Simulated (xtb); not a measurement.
xtb input (GFN2-xTB):

```bash
xtb mol.xyz --gfn 2 --ohess tight --chrg 0 --uhf 1
```
mol.xyz:
```
3

F     -0.18840932    -0.03364219    -1.17086537
H     -0.21370011    -0.10349849     0.36704529
H      0.43666743     0.11930575     0.72985492
```

End of the output:

```
           -------------------------------------------------
          | TOTAL ENERGY               -5.628721357627 Eh   |
          | TOTAL ENTHALPY             -5.615077577579 Eh   |
          | TOTAL FREE ENERGY          -5.637511909248 Eh   |
          | GRADIENT NORM               0.000071417299 Eh/α |
          | HOMO-LUMO GAP              14.771592526786 eV   |
           -------------------------------------------------

------------------------------------------------------------------------
------------------------------------------------------------------------
Note: The following floating-point exceptions are signalling: IEEE_DENORMAL
normal termination of xtb
 total:
 SCF:
 ANC optimizer:
 analytical hessian:
```
